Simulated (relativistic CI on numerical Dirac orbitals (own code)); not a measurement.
Calculated at this level of theory: Dirac-Coulomb-Breit CI, orbitals from a KLI potential per configuration, a model potential for QED, unscaled Slater integrals (own radial code, finite nucleus).

The strongest absorption lines from the ground level of an ion, among the configurations computed and to levels below about 355 eV (vacuum wavelength in nm, gf): 3.5998 (6.4), 3.6024 (1.2), 3.6087 (0.57), 3.6151 (0.45), 3.6177 (3.4), 3.6313 (8.1), 4.5035 (0.62), 4.5421 (0.56).

Question: Which ion is it?
A. Ra⁴⁷⁺
B. Ra⁴⁵⁺
C. Cm⁵⁵⁺
D. Ra⁴⁹⁺

Answer: A. Ra⁴⁷⁺ has 41 electrons and the ground level 4s2 4p6 4d5 2D_5/2; the strongest line goes to 4s2 4p6 4d4 4f 4D°_7/2. The pattern of lines fixes the number of electrons, and along that sequence the line energies rise steadily with the charge (about as its square where n changes within one kind of shell, about linearly where n is kept but much faster in heavy ions where fine structure, which grows about as Z⁴, sets the gap, and irregularly where shells cross), which fixes Z. Configurations outside the model, such as inner-shell arrays, can give stronger lines. At this charge energies of transitions that change n are usually good to better than 1 %, and those within a shell (Δn = 0) to a few per cent.

LS names give the leading component of a level, which can be under half, so a name can repeat, a term be missing and a line seem to break the LS rules.

The run behind this took 1 s (wall time) on one thread of Arm Neoverse V2. The host was shared, so the time is rough.
